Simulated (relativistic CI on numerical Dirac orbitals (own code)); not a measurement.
**Electric-dipole lines of Mc⁷⁴⁺**

Method of calculation: Dirac-Coulomb-Breit CI, orbitals from a KLI potential per configuration, model QED (radiative potential, 1s self-energy scaled to tabulated hydrogen-like ionisation energies up to Z = 110 and extrapolated), unscaled Slater integrals (own radial code, finite nucleus).

Configuration list (outside the closed core [Ar] 3d10): 4s2.4p6.4d5, 4s2.4p6.4d4.4f, 4s2.4p5.4d6, 4s.4p6.4d5.4f, 4p6.4d7, 4p5.4d8, 4s2.4p6.4d3.5s2, 4s2.4p6.4d2.4f.5s2, 4s.4p6.4d3.4f.5s2. Double excitations out of closed p, d and f shells are left out; levels of such configurations are missing from the list, as are those of other unlisted configurations, and high levels can miss mixing partners.

```tsv
λ vac (nm)	Lower	Upper	A (s⁻¹)	log gf	S velocity/length
1.9822	4s2.4p6.4d5 2D_5/2 [1]	4s2.4p6.4d4.4f 2F°_5/2 [77]	2.67e+12	-0.02	0.76
1.9933	4s2.4p6.4d5 2D_5/2 [1]	4s2.4p6.4d4.4f 2D°_5/2 [73]	1.61e+13	0.76	0.76
1.9991	4s2.4p6.4d5 6S_5/2 [2]	4s2.4p6.4d4.4f 4P°_3/2 [199]	9.92e+12	0.38	0.76
2.0009	4s2.4p6.4d5 2D_5/2 [1]	4s2.4p6.4d4.4f 2D°_3/2 [71]	1.46e+13	0.55	0.77
2.0157	4s2.4p6.4d5 6S_5/2 [2]	4s2.4p6.4d4.4f 6P°_5/2 [189]	1.12e+13	0.61	0.77
2.0199	4s2.4p6.4d5 6S_5/2 [2]	4s2.4p6.4d4.4f 4D°_7/2 [184]	4.76e+12	0.37	0.78
2.0304	4s2.4p6.4d5 2D_5/2 [1]	4s2.4p6.4d4.4f 2F°_7/2 [66]	1.25e+13	0.79	0.78
2.0372	4s2.4p6.4d5 4D_3/2 [5]	4s2.4p6.4d4.4f 2F°_5/2 [192]	8.07e+12	0.48	0.78
2.0471	4s2.4p6.4d5 4G_7/2 [3]	4s2.4p6.4d4.4f 2G°_9/2 [185]	4.06e+12	0.41	0.79
2.0478	4s2.4p6.4d5 4G_7/2 [3]	4s2.4p6.4d4.4f 4D°_7/2 [184]	5.59e+12	0.45	0.75
2.0505	4s2.4p6.4d5 2H_11/2 [4]	4s2.4p6.4d4.4f 4G°_11/2 [187]	2.28e+12	0.24	0.77
2.0507	4s2.4p6.4d5 2H_11/2 [4]	4s2.4p6.4d4.4f 4H°_13/2 [186]	2.13e+12	0.28	0.79
2.0514	4s2.4p6.4d5 2H_11/2 [4]	4s2.4p6.4d4.4f 2G°_9/2 [185]	2.69e+12	0.23	0.76
2.0568	4s2.4p6.4d5 2H_11/2 [4]	4s2.4p6.4d4.4f 2I°_13/2 [182]	8.82e+12	0.89	0.79
2.0633	4s2.4p6.4d5 4G_7/2 [3]	4s2.4p6.4d4.4f 6D°_9/2 [180]	2.51e+12	0.20	0.78
2.0637	4s2.4p6.4d5 2D_5/2 [7]	4s2.4p6.4d4.4f 2F°_7/2 [191]	5.70e+12	0.46	0.78
2.0640	4s2.4p6.4d5 2H_11/2 [4]	4s2.4p6.4d4.4f 4G°_11/2 [181]	1.41e+12	0.03	0.78
2.0657	4s2.4p6.4d5 2G_9/2 [6]	4s2.4p6.4d4.4f 4G°_11/2 [187]	2.36e+12	0.26	0.79
2.0673	4s2.4p6.4d5 2G_9/2 [6]	4s2.4p6.4d4.4f 4D°_7/2 [184]	3.02e+12	0.19	0.75
2.0677	4s2.4p6.4d5 2H_11/2 [4]	4s2.4p6.4d4.4f 6D°_9/2 [180]	1.81e+12	0.06	0.75
2.0734	4s2.4p6.4d5 2F_7/2 [8]	4s2.4p6.4d4.4f 2F°_7/2 [191]	2.11e+12	0.04	0.78
2.0794	4s2.4p6.4d5 2G_9/2 [6]	4s2.4p6.4d4.4f 4G°_11/2 [181]	4.09e+12	0.50	0.79
2.1478	4s2.4p6.4d5 6S_5/2 [2]	4s2.4p6.4d4.4f 4D°_7/2 [162]	2.40e+12	0.12	0.76
2.1651	4s2.4p6.4d5 2H_11/2 [4]	4s2.4p6.4d4.4f 2G°_9/2 [165]	2.11e+12	0.17	0.72
2.3163	4s2.4p6.4d5 2H_11/2 [4]	4s2.4p5.4d6 2G°_9/2 [121]	1.16e+12	-0.03	0.74
2.3452	4s2.4p6.4d5 2H_11/2 [4]	4s2.4p5.4d6 2H°_11/2 [114]	1.03e+12	0.01	0.76
2.7151	4s2.4p6.4d5 6S_5/2 [2]	4s2.4p6.4d4.4f 4D°_7/2 [75]	8.88e+11	-0.10	0.71
2.7228	4s2.4p6.4d5 2G_9/2 [6]	4s2.4p6.4d4.4f 2H°_11/2 [84]	1.03e+12	0.14	0.72
2.7235	4s2.4p6.4d5 4G_7/2 [3]	4s2.4p6.4d4.4f 2G°_9/2 [82]	7.66e+11	-0.07	0.72
2.7409	4s2.4p6.4d5 2H_11/2 [4]	4s2.4p6.4d4.4f 2I°_13/2 [80]	1.07e+12	0.23	0.73
```

Terms are leading LS components. Brackets give the number of a level in order of energy, since labels repeat. The list gives strong lines, with weight on those to low levels, among the lowest 200 of 1946 levels, so that lines to higher ones, which can be the strongest, are missing. Levels whose partners in the same complex of configurations lie outside the list can be far off, and so can their lines. Rates are taken at the computed energies, electric ones in the length gauge. A velocity-to-length ratio far from 1 marks an uncertain rate.

At this charge energies of transitions that change n are usually good to better than 1 %, and those within a shell (Δn = 0) to a few per cent.

LS names give the leading component of a level, which can be under half, so a name can repeat, a term be missing and a line seem to break the LS rules.

The run behind this took 1.7 s of wall time on one thread of Intel Xeon Platinum 8259CL (Skylake/Cascade Lake). The host was shared with other jobs, which can slow a run.
